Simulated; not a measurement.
Species: GaH, net charge 0, singlet state. SMILES: [GaH]
Geometry: optimised at B3LYP-D3(BJ)/def2-TZVP.

Wanted: vertical triplet-singlet gap, E(triplet) - E(singlet), in eV. Conventions: non-relativistic; six Cartesian d functions in 6-31G* and its kin unless marked 5d; spin-orbit terms left out; UHF or UKS for open shells; each state is the SCF solution reached for its charge and spin. First-principles rows: single points at B3LYP-D3(BJ) geometries. Levels can end on unlike triplets.

```
species            coefficient  E at B3LYP/6-31G*, Eh  E at wB97X-V/def2-TZVPD, Eh
-----------------  -----------  ------------------------------  ------------------------------------
charge 0, triplet           +1                     -1925.11871                           -1925.15099
charge 0, singlet           -1                     -1925.19993                           -1925.23352
```

 1 Eh = 27.2114 eV.

Question: Work the quantity out at each level.

Answer: 
- B3LYP/6-31G*: the sum of coefficient times E is 0.08122 Eh, or 2.210 eV. Result: 2.21 eV.
- wB97X-V/def2-TZVPD: the sum of coefficient times E is 0.08253 Eh, or 2.246 eV. Result: 2.25 eV.
